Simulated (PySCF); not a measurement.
Members of one series of related molecules.

All values: PBE0/pcSseg-1 (PySCF) at GFN2-xTB geometries, gas phase, one conformer each.

(1) Rank by the highest IAO charge on any atom, highest value first.
A. `O=S(=O)(O)CO[SiH2]O[SiH3]`
B. `CCCO[SiH2]O[SiH3]`
C. `[SiH3]O[SiH2]OCC1=CC=CS1`
D. `N(C(=O)CO[SiH2]O[SiH3])(C)C`

(2) Rank by dipole moment, highest first.
A. `[O:1]=[S:2](=[O:3])([OH:4])[CH2:5][O:6][SiH2:7][O:8][SiH3:9]` with O1–S2–O4–H -131°, O1–S2–C5–O6 -47°, S2–C5–O6–Si7 23°, C5–O6–Si7–O8 180°, O6–Si7–O8–Si9 -20°
B. `[CH3:1][CH2:2][CH2:3][O:4][SiH2:5][O:6][SiH3:7]` with C1–C2–C3–O4 65°, C2–C3–O4–Si5 -121°, C3–O4–Si5–O6 172°, O4–Si5–O6–Si7 14°
C. `[CH3:1][C:2]([CH3:3])([CH3:4])[CH2:5][O:6][SiH2:7][O:8][SiH3:9]` with C2–C5–O6–Si7 -155°, C5–O6–Si7–O8 175°, O6–Si7–O8–Si9 151°
D. `[CH3:1][O:2][CH2:3][O:4][SiH2:5][O:6][SiH3:7]` with C1–O2–C3–O4 -69°, O2–C3–O4–Si5 -50°, C3–O4–Si5–O6 -178°, O4–Si5–O6–Si7 18°
E. `[CH3:1][N:2]([CH3:3])[C:4](=[O:5])[CH2:6][O:7][SiH2:8][O:9][SiH3:10]` with C1–N2–C4–O5 -1°, N2–C4–C6–O7 -179°, C4–C6–O7–Si8 0°, C6–O7–Si8–O9 179°, O7–Si8–O9–Si10 19°

(3) Rank by HOMO energy, lowest first.
A. `COCO[SiH2]O[SiH3]`
B. `[SiH3]O[SiH2]OCCC`
C. `CN(C)C(=O)CO[SiH2]O[SiH3]`
D. `[SiH3]O[SiH2]OCc1cccs1`

## Answers

(1) A (+2.130 e), B (+1.230 e), C (+1.215 e), D (+1.195 e).

(2) E (7.33 D), A (3.19 D), B (1.37 D), D (1.22 D), C (0.87 D).

(3) A (-8.13 eV), B (-7.96 eV), C (-7.44 eV), D (-7.06 eV).

All values together:

```
                   SMILES      formula  μ (D)  HOMO (eV)  LUMO (eV)  lowest IAO charge (e)  highest IAO charge (e)  lowest Hirshfeld charge (e)  highest Hirshfeld charge (e)
   [SiH3]O[SiH2]OCc1cccs1  C5H10O2SSi2   1.35      -7.06      -0.77             -0.887 (O)             +1.215 (Si)                   -0.301 (O)                   +0.421 (Si)
CN(C)C(=O)CO[SiH2]O[SiH3]  C4H13NO3Si2   7.33      -7.44       0.22             -0.901 (O)             +1.195 (Si)                   -0.315 (O)                   +0.391 (Si)
       [SiH3]O[SiH2]OCCCl  C2H9ClO2Si2   1.02      -8.22      -0.01             -0.893 (O)             +1.208 (Si)                   -0.304 (O)                   +0.456 (Si)
  CC(C)(C)CO[SiH2]O[SiH3]   C5H16O2Si2   0.87      -8.01       0.39             -0.887 (O)             +1.236 (Si)                   -0.301 (O)                   +0.452 (Si)
        CCCO[SiH2]O[SiH3]   C3H12O2Si2   1.37      -7.96       0.48             -0.888 (O)             +1.230 (Si)                   -0.302 (O)                   +0.450 (Si)
O=S(=O)(O)CO[SiH2]O[SiH3]    CH8O5SSi2   3.19      -8.19      -0.01             -0.899 (O)              +2.130 (S)                   -0.313 (O)                    +0.565 (S)
        COCO[SiH2]O[SiH3]   C2H10O3Si2   1.22      -8.13       0.49             -0.889 (O)             +1.222 (Si)                   -0.304 (O)                   +0.448 (Si)
    C=C(C)CO[SiH2]O[SiH3]   C4H12O2Si2   0.93      -7.44       0.23             -0.891 (O)             +1.212 (Si)                   -0.304 (O)                   +0.452 (Si)
```

Conformers: `[SiH3:1][O:2][SiH2:3][O:4][CH2:5][c:6]1[cH:7][cH:8][cH:9][s:10]1` with Si1–O2–Si3–O4 138°, O2–Si3–O4–C5 -177°, Si3–O4–C5–C6 -46°, O4–C5–C6–C7 -83°; `[CH3:1][N:2]([CH3:3])[C:4](=[O:5])[CH2:6][O:7][SiH2:8][O:9][SiH3:10]` with C1–N2–C4–O5 -1°, N2–C4–C6–O7 -179°, C4–C6–O7–Si8 0°, C6–O7–Si8–O9 179°, O7–Si8–O9–Si10 19°; `[SiH3:1][O:2][SiH2:3][O:4][CH2:5][CH2:6][Cl:7]` with Si1–O2–Si3–O4 8°, O2–Si3–O4–C5 34°, Si3–O4–C5–C6 71°, O4–C5–C6–Cl7 178°; `[CH3:1][C:2]([CH3:3])([CH3:4])[CH2:5][O:6][SiH2:7][O:8][SiH3:9]` with C2–C5–O6–Si7 -155°, C5–O6–Si7–O8 175°, O6–Si7–O8–Si9 151°; `[CH3:1][CH2:2][CH2:3][O:4][SiH2:5][O:6][SiH3:7]` with C1–C2–C3–O4 65°, C2–C3–O4–Si5 -121°, C3–O4–Si5–O6 172°, O4–Si5–O6–Si7 14°; `[O:1]=[S:2](=[O:3])([OH:4])[CH2:5][O:6][SiH2:7][O:8][SiH3:9]` with O1–S2–O4–H -131°, O1–S2–C5–O6 -47°, S2–C5–O6–Si7 23°, C5–O6–Si7–O8 180°, O6–Si7–O8–Si9 -20°; `[CH3:1][O:2][CH2:3][O:4][SiH2:5][O:6][SiH3:7]` with C1–O2–C3–O4 -69°, O2–C3–O4–Si5 -50°, C3–O4–Si5–O6 -178°, O4–Si5–O6–Si7 18°; `[CH2:1]=[C:2]([CH3:3])[CH2:4][O:5][SiH2:6][O:7][SiH3:8]` with C1–C2–C4–O5 127°, C2–C4–O5–Si6 -134°, C4–O5–Si6–O7 43°, O5–Si6–O7–Si8 39°.

Run times: 8 timed runs behind this (PBE0/pcSseg-1 NMR shielding; inputs of 16 to 25 atoms) took 51 s to 2.3 min of wall time each (median 74 s), on one thread of Arm Neoverse N1 or Arm Neoverse V1. The hosts were shared, so the times are rough.
